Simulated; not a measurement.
Results of a calculation; reference values are marked as such.
Correlation energies from several functionals, in hartree. Species: Sb40+ [Ne] 3s1; Au [Xe] 4f14 5d10 6s1; Lr+ [Rn] 5f14 7s2; S+ [Ne] 3s2 3p3. Code: a radial shooting solver on a logarithmic mesh with Libxc functionals. Model: non-relativistic Kohn-Sham, r2SCAN, spin-polarised, spherical densities, point nucleus; meta-GGA in the generalised Kohn-Sham scheme. Every spin shell is full or empty, so the densities are truly spherical. Functionals are evaluated on that one density, not self-consistently.

| functional | Sb40+ | Au | Lr+ | S+ |
|---|---|---|---|---|
| PW92 | -1.3766 | -8.2060 | -11.049 | -1.1570 |
| VWN5 | -1.3809 | -8.2397 | -11.092 | -1.1630 |
| PZ | -1.3800 | -8.2120 | -11.064 | -1.1515 |
| Wigner | -0.57464 | -4.2587 | -5.5403 | -0.69827 |
| Chachiyo | -1.3670 | -8.1150 | -10.939 | -1.1336 |
| PBE | -0.46102 | -4.8364 | -6.6585 | -0.54225 |
| LYP | -0.55449 | -4.2842 | -5.6806 | -0.58827 |
| P86 | -0.78601 | -5.4322 | -7.4539 | -0.61574 |
| PW91 | -0.56950 | -5.1861 | -7.1206 | -0.59710 |
| AM05 | -1.2475 | -7.7312 | -10.468 | -1.0484 |
| OP (B88) | -0.53202 | -4.1988 | -5.5958 | -0.56365 |
| TPSS | -0.46308 | -4.8331 | -6.6560 | -0.54813 |
| revTPSS | -0.46873 | -4.8744 | -6.7042 | -0.56244 |
| B95 | -0.74208 | -5.9819 | -8.3360 | -0.63040 |
| Tao-Mo | -0.42496 | -4.7273 | -6.5401 | -0.49595 |

Timing: 4 timed runs behind this took 0.15 to 0.49 s of wall time each, on one thread (processor not recorded).
